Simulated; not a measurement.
Ionisation ladder of palladium, from Pd22+ to Pd43+. Each ion is in the ground configuration listed by NIST, and IE = E(next ion) - E(this ion). All-electron calculation, scalar-relativistic Kohn-Sham, PBEsol, spin-polarised, spherical densities, finite nucleus; open shells are filled with parallel spins first (spin-orbit coupling, left out, can overturn this in heavy ions); Fermi nuclear charge, rms radius 4.5318 fm. Program: a radial shooting solver on a logarithmic mesh with Libxc functionals.

\begin{tabular}{lrrrrrrrrr}
species & configuration & E (hartree) & IE, Delta-SCF (eV) & -e(HOMO) (eV) & HOMO & <r> HOMO (bohr) & IE, NIST (eV) & kind & error (eV) \\ \hline
Pd22+ & [Ar] 3d6 & -4782.05986 & 1064.6 & 1032.3 & 3d down & 0.327 & 1065 & theory & -0.4 \\
Pd23+ & [Ar] 3d5 & -4742.93687 & 1150.1 & 1116.1 & 3d up & 0.320 & 1145 & theory & +5.1 \\
Pd24+ & [Ar] 3d4 & -4700.67163 & 1219.6 & 1184.9 & 3d up & 0.315 & 1218 & theory & +1.6 \\
Pd25+ & [Ar] 3d3 & -4655.85296 & 1290.3 & 1255.0 & 3d up & 0.311 & 1290 & theory & +0.3 \\
Pd26+ & [Ar] 3d2 & -4608.43526 & 1362.2 & 1326.4 & 3d up & 0.307 & 1366 & theory & -3.8 \\
Pd27+ & [Ar] 3d1 & -4558.37664 & 1435.0 & 1398.8 & 3d up & 0.303 & 1438 & theory & -3.0 \\
Pd28+ & [Ar] & -4505.64058 & 1657.6 & 1625.3 & 3p & 0.335 & 1644 & semi-emp. & +13.6 \\
Pd29+ & [Ne] 3s2 3p5 & -4444.72336 & 1723.2 & 1691.0 & 3p down & 0.332 & 1706 & semi-emp. & +17.0 \\
Pd30+ & [Ne] 3s2 3p4 & -4381.39763 & 1787.9 & 1756.3 & 3p down & 0.330 & 1781 & semi-emp. & +6.6 \\
Pd31+ & [Ne] 3s2 3p3 & -4315.69258 & 1874.2 & 1840.4 & 3p up & 0.326 & 1869 & semi-emp. & +5.2 \\
Pd32+ & [Ne] 3s2 3p2 & -4246.81875 & 1942.4 & 1908.8 & 3p up & 0.324 & 1962 & semi-emp. & -19.6 \\
Pd33+ & [Ne] 3s2 3p1 & -4175.43814 & 2009.7 & 1976.7 & 3p up & 0.321 & 2016 & semi-emp. & -6.3 \\
Pd34+ & [Ne] 3s2 & -4101.58374 & 2179.9 & 2150.5 & 3s & 0.330 & 2181 & semi-emp. & -1.1 \\
Pd35+ & [Ne] 3s1 & -4021.47435 & 2253.2 & 2223.5 & 3s up & 0.327 & 2248.9 & semi-emp. & +4.3 \\
Pd36+ & [Ne] & -3938.67172 & 5333.9 & 5241.2 & 2p & 0.118 & 5284 & semi-emp. & +49.9 \\
Pd37+ & [He] 2s2 2p5 & -3742.65539 & 5521.6 & 5429.3 & 2p down & 0.117 & 5475 & semi-emp. & +46.6 \\
Pd38+ & [He] 2s2 2p4 & -3539.74040 & 5706.5 & 5616.2 & 2p down & 0.116 & 5683 & semi-emp. & +23.5 \\
Pd39+ & [He] 2s2 2p3 & -3330.03110 & 5960.6 & 5863.2 & 2p up & 0.114 & 5880 & semi-emp. & +80.6 \\
Pd40+ & [He] 2s2 2p2 & -3110.98259 & 6157.3 & 6060.3 & 2p up & 0.113 & 6242 & semi-emp. & -84.7 \\
Pd41+ & [He] 2s2 2p1 & -2884.70545 & 6350.8 & 6256.0 & 2p up & 0.112 & 6469 & semi-emp. & -118.2 \\
Pd42+ & [He] 2s2 & -2651.31629 & 6760.2 & 6688.6 & 2s & 0.130 & 6759 & semi-emp. & +1.2 \\
Pd43+ & [He] 2s1 & -2402.88322 & 6949.4 & 6877.0 & 2s up & 0.129 & 6943.1 & theory & +6.3 \\
\end{tabular}

Reference values: NIST Atomic Spectra Database (exp. = measured, semi-emp. = semi-empirical, theory = theoretical value adopted there). Errors are taken from the NIST values before rounding. The ionisation energy per charge of the ion left behind rises most, in proportion, at Pd36+ ([Ne]), from 62.588 to 144.16 eV. Against the entries that are not theoretical the mean signed error is +0.1 % and the largest -1.8 %. Open shells are spherical and high-spin; term and fine-structure splittings are not resolved.

Timing: 23 timed runs behind this needed 0.04 to 0.14 s of wall time each (median 0.1 s), on one thread (processor not recorded).
